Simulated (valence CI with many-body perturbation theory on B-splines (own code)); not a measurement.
# Fm LII: E2, M1 decay

Level of theory: valence CI with perturbative core correlation (CI+MBPT): three valence electrons over a frozen Dirac-Fock core [Kr] 4d10, radial functions for each j: 8 s, 8 p, 9 d, 9 f, 6 g, 3 h, 2 i, with the one-electron correlation potential Σ1 (screened to all orders), the two-electron term Σ2, the three-electron term Σ3, Breit, model QED; selected single and double excitations, second order for the rest, scaled by the run's own slope (own B-spline code, finite nucleus).

The last digits are not significant, and no measured levels were compared; by estimate large intervals hold to a few tenths of a per cent, small ones and those within an open d or f shell to about a per cent. Core correlation moves these levels by up to 8100 cm⁻¹, and in measured spectra 5 to 20 % of such shifts remained as error; rates that hang on mixing are uncertain with them. Only levels of the ground parity were solved; by the run's estimate the other parity begins above the list, which can be wrong where configurations are misplaced.

Lines 1 to 50 of 120 in falling wavelength, among levels below 99.086 eV, chosen from the decays that carry over 1 % of a level's rate. Wavelengths and rates use the calculated energies. Electric multipoles are in the length gauge, E1 and E2 with the static RPA response of the core. S is in atomic units (e²a₀⁴ for E2 and M2, e²a₀⁶ for E3), for M1 in squared Bohr magnetons. Weak lines are less certain than strong ones. Lines between different terms over intervals too small for the method are left out, as are lines whose strength nearly cancels. The highest levels of a list are the least certain.

Levels are named by their leading jj configuration (3d3/2^4 stands for four electrons in 3d with j = 3/2), which in mixed levels can hold well under half, so a name can repeat and another be missing. Letters in brackets count levels of one name in rising energy.

| λ vac (Å) | Upper | Lower | Type | A (s⁻¹) | S (a.u.) |
| --- | --- | --- | --- | --- | --- |
| 4263 | (4f5/2^2 4f7/2) J=9/2 [b] | (4f5/2^2 4f7/2) J=11/2 [b] | M1 | 8.78e+01 | 2.52e+00 |
| 3457 | (4f5/2^2 4f7/2) J=7/2 [a] | (4f5/2^2 4f7/2) J=9/2 [a] | M1 | 3.35e+02 | 4.11e+00 |
| 3163 | (4f5/2^2 4f7/2) J=15/2 | (4f5/2^2 4f7/2) J=13/2 | M1 | 2.59e+02 | 4.87e+00 |
| 2309 | (4f5/2^3) J=5/2 | (4f5/2^3) J=3/2 | M1 | 4.92e+01 | 1.35e-01 |
| 2152 | (4f5/2^2 4f7/2) J=9/2 [b] | (4f5/2^2 4f7/2) J=7/2 [b] | M1 | 1.25e+03 | 4.61e+00 |
| 1943 | (4f5/2^2 4f7/2) J=1/2 | (4f5/2^2 4f7/2) J=3/2 [a] | M1 | 9.40e+02 | 5.11e-01 |
| 1903 | (4f5/2^2 4f7/2) J=3/2 [b] | (4f5/2^2 4f7/2) J=3/2 [a] | M1 | 1.18e+03 | 1.20e+00 |
| 1817 | (4f5/2^2 4f7/2) J=3/2 [b] | (4f5/2^2 4f7/2) J=5/2 [a] | M1 | 4.44e+02 | 3.95e-01 |
| 1708 | (4f5/2^2 4f7/2) J=13/2 | (4f5/2^2 4f7/2) J=11/2 [a] | M1 | 2.95e+03 | 7.61e+00 |
| 1700 | (4f5/2^2 4f7/2) J=11/2 [b] | (4f5/2^2 4f7/2) J=13/2 | M1 | 3.13e+02 | 6.84e-01 |
| 1591 | (4f5/2 4f7/2^2) J=7/2 [c] | (4f5/2 4f7/2^2) J=5/2 [b] | M1 | 1.79e+03 | 2.13e+00 |
| 1526 | (4f5/2 4f7/2^2) J=17/2 | (4f5/2 4f7/2^2) J=15/2 | M1 | 1.49e+03 | 3.53e+00 |
| 1214 | (4f5/2^2 4f7/2) J=11/2 [b] | (4f5/2^2 4f7/2) J=9/2 [a] | M1 | 9.02e+02 | 7.18e-01 |
| 1146 | (4f5/2 4f7/2^2) J=9/2 [c] | (4f5/2 4f7/2^2) J=9/2 [b] | M1 | 9.53e+02 | 5.32e-01 |
| 1046 | (4f5/2^2 4f7/2) J=7/2 [c] | (4f5/2^2 4f7/2) J=9/2 [b] | M1 | 9.04e+02 | 3.06e-01 |
| 997.6 | (4f5/2 4f7/2^2) J=13/2 [b] | (4f5/2 4f7/2^2) J=13/2 [a] | M1 | 1.31e+03 | 6.73e-01 |
| 945.0 | (4f5/2^2 4f7/2) J=9/2 [b] | (4f5/2^2 4f7/2) J=9/2 [a] | M1 | 1.67e+03 | 5.23e-01 |
| 906.1 | (4f5/2^3) J=5/2 | (4f5/2^3) J=9/2 | E2 | 2.58e+00 | 8.43e-03 |
| 868.4 | (4f5/2 4f7/2^2) J=7/2 [b] | (4f5/2^2 4f7/2) J=7/2 [c] | M1 | 1.54e+04 | 3.00e+00 |
| 854.4 | (4f5/2 4f7/2^2) J=9/2 [c] | (4f5/2 4f7/2^2) J=7/2 [a] | M1 | 1.13e+03 | 2.61e-01 |
| 852.0 | (4f5/2^2 4f7/2) J=11/2 [b] | (4f5/2^2 4f7/2) J=11/2 [a] | M1 | 8.33e+02 | 2.29e-01 |
| 821.3 | (4f5/2^2 4f7/2) J=7/2 [c] | (4f5/2^2 4f7/2) J=5/2 [b] | M1 | 8.37e+03 | 1.38e+00 |
| 800.8 | (4f5/2^2 4f7/2) J=5/2 [a] | (4f5/2^3) J=5/2 | M1 | 6.74e+03 | 7.70e-01 |
| 785.2 | (4f5/2^2 4f7/2) J=3/2 [a] | (4f5/2^3) J=5/2 | M1 | 4.13e+03 | 2.96e-01 |
| 779.3 | (4f5/2^2 4f7/2) J=7/2 [a] | (4f5/2^3) J=5/2 | M1 | 1.56e+03 | 2.19e-01 |
| 764.9 | (4f5/2 4f7/2^2) J=11/2 [a] | (4f5/2^2 4f7/2) J=11/2 [b] | M1 | 5.19e+03 | 1.03e+00 |
| 758.4 | (4f5/2 4f7/2^2) J=9/2 [c] | (4f5/2 4f7/2^2) J=9/2 [a] | M1 | 2.12e+03 | 3.42e-01 |
| 752.9 | (4f5/2 4f7/2^2) J=9/2 [c] | (4f5/2^2 4f7/2) J=7/2 [c] | M1 | 7.05e+03 | 1.12e+00 |
| 727.1 | (4f5/2 4f7/2^2) J=7/2 [a] | (4f5/2^2 4f7/2) J=5/2 [b] | M1 | 5.96e+03 | 6.79e-01 |
| 718.5 | (4f5/2 4f7/2^2) J=7/2 [c] | (4f5/2 4f7/2^2) J=7/2 [a] | M1 | 1.11e+04 | 1.22e+00 |
| 710.1 | (4f5/2^2 4f7/2) J=9/2 [b] | (4f5/2^2 4f7/2) J=11/2 [a] | M1 | 2.80e+02 | 3.71e-02 |
| 708.3 | (4f5/2 4f7/2^2) J=9/2 [b] | (4f5/2^2 4f7/2) J=9/2 [b] | M1 | 2.95e+04 | 3.89e+00 |
| 696.7 | (4f5/2 4f7/2^2) J=3/2 [a] | (4f5/2^2 4f7/2) J=3/2 [b] | M1 | 3.10e+03 | 1.55e-01 |
| 692.7 | (4f5/2 4f7/2^2) J=3/2 [a] | (4f5/2^2 4f7/2) J=5/2 [b] | M1 | 1.07e+04 | 5.25e-01 |
| 692.1 | (4f5/2 4f7/2^2) J=13/2 [a] | (4f5/2^2 4f7/2) J=13/2 | M1 | 2.15e+04 | 3.70e+00 |
| 645.4 | (4f5/2 4f7/2^2) J=7/2 [c] | (4f5/2^2 4f7/2) J=7/2 [c] | M1 | 1.02e+04 | 8.16e-01 |
| 642.5 | (4f5/2 4f7/2^2) J=15/2 | (4f5/2^2 4f7/2) J=15/2 | M1 | 5.06e+04 | 7.96e+00 |
| 639.8 | (4f5/2 4f7/2^2) J=11/2 [b] | (4f5/2^2 4f7/2) J=9/2 [b] | M1 | 2.09e+04 | 2.44e+00 |
| 633.4 | (4f5/2 4f7/2^2) J=7/2 [a] | (4f5/2^2 4f7/2) J=7/2 [b] | M1 | 1.50e+04 | 1.13e+00 |
| 630.0 | (4f5/2^2 4f7/2) J=7/2 [b] | (4f5/2^3) J=5/2 | M1 | 9.96e+04 | 7.38e+00 |
| 610.9 | (4f5/2 4f7/2^2) J=5/2 [a] | (4f5/2^2 4f7/2) J=3/2 [b] | M1 | 1.22e+04 | 6.19e-01 |
| 594.6 | (4f5/2^2 4f7/2) J=5/2 [a] | (4f5/2^3) J=3/2 | M1 | 7.79e+04 | 3.64e+00 |
| 589.5 | (4f7/2^3) J=9/2 | (4f5/2 4f7/2^2) J=9/2 [b] | M1 | 1.61e+04 | 1.23e+00 |
| 586.0 | (4f5/2^2 4f7/2) J=3/2 [a] | (4f5/2^3) J=3/2 | M1 | 7.48e+04 | 2.23e+00 |
| 579.6 | (4f5/2^2 4f7/2) J=7/2 [c] | (4f5/2^2 4f7/2) J=7/2 [a] | M1 | 1.04e+04 | 6.01e-01 |
| 576.4 | (4f5/2 4f7/2^2) J=9/2 [a] | (4f5/2^2 4f7/2) J=7/2 [a] | M1 | 4.68e+04 | 3.33e+00 |
| 572.3 | (4f5/2^2 4f7/2) J=11/2 [a] | (4f5/2^3) J=9/2 | M1 | 1.57e+05 | 1.31e+01 |
| 570.0 | (4f7/2^3) J=15/2 | (4f5/2 4f7/2^2) J=15/2 | M1 | 6.85e+04 | 7.52e+00 |
| 568.3 | (4f5/2^2 4f7/2) J=7/2 [c] | (4f5/2^2 4f7/2) J=5/2 [a] | M1 | 4.40e+04 | 2.40e+00 |
| 558.4 | (4f5/2^2 4f7/2) J=5/2 [b] | (4f5/2^3) J=5/2 | M1 | 5.78e+04 | 2.24e+00 |

The calculation behind this needed 94 s on one thread of Intel Xeon at 2.3 GHz. The host was shared with other jobs.
